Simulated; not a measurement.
A set of 12 reactions (ligand exchange), with CCSD(T)/CBS values in kJ/mol:

```tsv
reaction	ΔE
`NC(F)([SiH3])S` + `C[S][Mg][OH]` → `C[S][Mg][O][SiH3]` + `NC(F)S`	-135.4
`OC(O)(O)[SiH3]` + `[OH][In]([OH])[Cl]` → `[OH][In]([Cl])[O][SiH3]` + `OC(O)O`	-132.5
`BN([SiH3])C=C` + `CN[SiH2]N` → `BN[SiH2]NC` + `C=CN[SiH3]`	-3.7
`C[SiH](O)CF` + `C=C[SiH](O)O` → `C=C[Si@@H](O)O[Si@@H](C)O` + `CF`	-150.1
`CCS[SiH2]C` + `[SiH3][TeH]` → `C[SiH2][Te][SiH3]` + `CCS`	-11.7
`[F][In]([F])[O][SiH3]` + `N=C(O)[SiH3]` → `N=C([SiH3])O[SiH3]` + `[OH][In]([F])[F]`	14.4
`OC(O)(O)[SiH3]` + `O[Si](O)(F)O[SiH3]` → `O[Si](F)(O[SiH3])O[SiH3]` + `OC(O)O`	-136.4
`[SiH3]C1(Cl)[SiH2][SiH2]1` + `C[SiH2][AlH][OH]` → `C[SiH2][AlH][O][SiH3]` + `ClC1[SiH2][SiH2]1`	-87.9
`FBS` + `N[SiH3]` → `FBN[SiH3]` + H₂S	-54.9
`[Li][O][Li]` + HCl → `[Li][Cl]` + `[Li][OH]`	-187.4
`C[CH](C)[Mg][F]` + CH₃SH → `C[S][Mg][F]` + `CCC`	-152.3
`C[CH]([SiH3])[SnH3]` + H₂Se → `[SeH][SnH3]` + `CC[SiH3]`	-91.2
```

Program: an electronic-structure code. Geometries: PBE0-D4/def2-TZVP. ΔE: electronic, gas phase. CBS: MP2 limit from def2 TZ/QZ plus the TZ coupled-cluster correction, frozen cores. This one scheme is used for every species. DFT in def2-TZVPP. B3LYP here is the variant with VWN-RPA as its local correlation; programs differ in this. Elements past krypton have def2 core potentials. For In, Li, Mg, Se, Sn, Te outer-core shells are correlated without core-valence functions, which leaves a few kJ/mol of doubt a bond. Scalar relativity is left out up to krypton. One conformer a species, not always the lowest. Close contacts that the SMILES don't draw, and that count in the energies: H···Si 1.61 Å in `[SiH3]C1(Cl)[SiH2][SiH2]1`; H···Si 1.61 Å in `ClC1[SiH2][SiH2]1`.

**Question.** Give the mean, mean absolute and largest difference (level minus CCSD(T)/CBS, kJ/mol) for: PBE-D4, r2SCAN-D4, PBE0-D4, B3LYP-D4, ωB97X-V, ωB97M-V, B2PLYP, PBE0, B3LYP, HF/def2-TZVPP, CCSD(T)/def2-TZVPP, HF/def2-QZVPP, MP2/def2-QZVPP, HF/CBS(def2). (Best estimate.)

**Answer.** Computed: 
```tsv
level	mean	mean absolute	largest
PBE-D4	8.8	11.5	24.3
r2SCAN-D4	0.1	4.1	7.4
PBE0-D4	2.1	5.0	10.7
B3LYP-D4	-0.4	3.9	8.5
ωB97X-V	0.0	3.1	-5.6
ωB97M-V	1.1	3.0	5.4
B2PLYP	-1.5	4.5	12.4
PBE0	1.4	5.2	-12.2
B3LYP	-2.1	6.4	-16.0
HF/def2-TZVPP	-19.4	22.6	-38.2
CCSD(T)/def2-TZVPP	0.6	2.3	5.9
HF/def2-QZVPP	-20.4	23.7	-38.3
MP2/def2-QZVPP	-0.2	2.9	9.4
HF/CBS(def2)	-20.5	23.8	-38.3
```

The largest T1 diagnostic in the set is 0.021, for `[Li][O][Li]` (customary mark 0.02).

CCSD(T)/CBS is a level of theory with its own doubt, and the functionals carry their triple-zeta basis error, so these figures describe this set and don't rank the functionals.

Wall times of runs on species here (2 to 18 atoms): PBE-D4/def2-TZVPP single point (46 runs), 0.2 to 4.9 s each on 2 to 4 threads, plus one NVIDIA H100 GPU for 5 of the runs; B97M-V/def2-TZVPP single point (36 runs), 0.55 to 17 s each on 2 to 4 threads, plus one NVIDIA H100 GPU for one of the runs; CCSD(T)/def2-QZVPP single point (12 runs), 0.95 s to 3.1 min each on 2 to 4 threads, plus one NVIDIA H100 GPU for 2 of the runs; PBE0-D4/def2-TZVP vibrational analysis (36 runs), 1.5 s to 4.5 min each on 2 to 4 threads, plus one NVIDIA H100 GPU for 3 of the runs. They ran on various AMD EPYC, Arm Neoverse and Intel Xeon processors (where recorded). Some hosts and some GPUs were shared, and the program was a development build.
